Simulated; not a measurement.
Reactions of C₂H₆O₂Si (`C[SiH](O)C=O`).

Program: an electronic-structure code. Geometries: PBE0-D4/def2-TZVP. ΔE: electronic, gas phase. CCSD(T)/CBS adds triple-zeta CCSD(T) − MP2 to the extrapolated MP2 energy (def2 sets, frozen cores). This one scheme is used for every species. Functionals use def2-TZVPP. Elements past krypton have def2 core potentials. For Ga, Se, Sn outer-core shells are correlated without core-valence functions, which leaves a few kJ/mol of doubt a bond. Scalar relativity is left out up to krypton. One conformer a species, not always the lowest.

| reaction | CCSD(T)/CBS(def2) (eV) |
| --- | --- |
| `C[SiH](O)C=O` + `[F][GaH][Cl]` → `C[SiH](O)Cl` + `O=[CH][GaH][F]` | 0.22 |
| `C[SiH](O)C=O` + `C[Si](O)(F)F` → `C[SiH](O)[Si](O)(F)F` + acetaldehyde | 0.33 |
| `C[SiH](O)C=O` + `FC[SiH2][SiH3]` → `C[SiH](O)CF` + `O=C[SiH2][SiH3]` | 0.02 |
| `C[SiH](O)C=O` + BH₃ → `B[SiH](O)C=O` + CH₄ | ? |
| `C[SiH](O)C=O` + `O[SiH](O)O` → `C[SiH](O)O[SiH](O)O` + `C=O` | -1.53 |
| `C[SiH](O)C=O` + `[SnH4]` → `C[SiH](O)[SnH3]` + `C=O` | -0.29 |
| `C[SiH](O)C=O` + `C[Se]CO` → `O=C[SiH](O)CO` + dimethyl selenide | ? |
| `C[SiH](O)C=O` + `O[C@@H](F)[Si@H](O)F` → `C[Si@H](O)[Si@H](O)F` + `O=CC(O)F` | -0.09 |
| `C[SiH](O)C=O` + `SC1N[SiH2]1` → `C[SiH](S)C=O` + `OC1N[SiH2]1` | 0.82 |
| `C[SiH](O)C=O` + `B[SiH2]N` → `B[SiH](O)C=O` + `C[SiH2]N` | ? |

(1) Fill in the missing values. (An estimate is asked.)

Largest T1 diagnostic: 0.016, for `O=[CH][GaH][F]`.

## Answers

(1) The calculation gave: `C[SiH](O)C=O` + BH₃ → `B[SiH](O)C=O` + CH₄: +0.20 eV; `C[SiH](O)C=O` + `C[Se]CO` → `O=C[SiH](O)CO` + dimethyl selenide: +0.36 eV; `C[SiH](O)C=O` + `B[SiH2]N` → `B[SiH](O)C=O` + `C[SiH2]N`: +0.04 eV.

Wall-clock times of runs on species here (4 to 15 atoms): PBE0-D4/def2-TZVPP single point (29 runs), 0.25 to 9.5 s each on 2 to 4 threads, plus one NVIDIA H100 GPU for 2 of the runs; PBE0-D4/def2-TZVP vibrational analysis (21 runs), 1.7 s to 2.9 min each on 2 to 4 threads, plus one NVIDIA H100 GPU for one of the runs. They ran on various AMD EPYC, Arm Neoverse and Intel Xeon processors (where recorded). Some hosts and some GPUs were shared, and the program was a development build.
